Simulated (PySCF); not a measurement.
## Working out the ionisation energy of Po

Po [Xe] 4f14 5d10 6s2 6p4 (3P) → Po⁺ [Xe] 4f14 5d10 6s2 6p3 (4S). Calculation: PySCF 2.14, in aug-cc-pwCVTZ-DK3; the spin-free X2C one-electron Hamiltonian (Gaussian nucleus). Frozen: [Xe] 4f14 5d10. Energies in hartree (1 hartree = 27.21139 eV):

| part | Po (lower) | Po⁺ (upper) |
| --- | --- | --- |
| UHF | -22189.267696 | -22189.000160 |
| CCSD correlation | -0.092962 | -0.064538 |
| (T) | -0.002907 | -0.001662 |

Question: What does Hartree-Fock give?

Answer: (-22189.000160) − (-22189.267696) = 0.267536 hartree = 7.280 eV.

Question: What do CCSD and CCSD(T) give?

Answer: The CCSD correlation energies differ by 0.028424 hartree = 0.773 eV and the triples by 0.001245 hartree = 0.034 eV, so CCSD gives 8.053 eV and CCSD(T) 8.087 eV.

Reference: 8.418 eV (measured; NIST Atomic Spectra Database, ionization energies), between the lowest levels; spin-orbit coupling is absent from the calculation.

What remains against the reference includes basis incompleteness, the frozen core and higher excitations.
